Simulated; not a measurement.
Mt85+, 24 electrons, occupied as [Ar] 3d6. All-electron calculation, Dirac Kohn-Sham, PBE, spin-unpolarised, spherical densities, finite nucleus; open shells fill j = l - 1/2 first; Fermi nuclear charge, rms radius 6.02 fm (estimated from 0.836 A^(1/3) + 0.57 fm). Program: a radial shooting solver on a logarithmic mesh with Libxc functionals.

Normalised radial functions P(r) = r R(r) (large component), r in bohr:

r,3d3/2
0.0007354,0.0004
0.001037,0.0009
0.001463,0.0018
0.002081,0.0037
0.002935,0.0078
0.00414,0.0166
0.005839,0.0357
0.008303,0.0786
0.01171,0.1683
0.01652,0.3511
0.02349,0.7088
0.03314,1.3007
0.04674,2.1219
0.06593,2.9232
0.09375,3.1674
0.1322,2.4373
0.1865,1.1681
0.2652,0.2752
0.3741,0.0255
0.5278,0.0006

3d3/2: eigenvalue -12662.2 eV, 0 radial nodes, <r> = 0.103 bohr, 90 % of the charge inside 0.158 bohr.

Cost: the run behind this took 0.08 s of wall time on one thread (processor not recorded).
